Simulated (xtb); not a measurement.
CH5SbTe2, SMILES [TeH][Sb]([CH3])[TeH]. All values are semi-empirical tight-binding results from xtb (GFN2-xTB unless named), good for trends rather than for accurate numbers. Geometry optimised at GFN2-xTB. The structure was generated by enumeration; whether it is a known compound was not checked.

For metal compounds this method's bond lengths and energies can be far off.

Computed properties:
```yaml
orbital_gap: 3.55 eV
zero_point_energy: 30.4 kcal/mol
G − E(el) at 298.15 K (modified RRHO): 6.2 kcal/mol
```
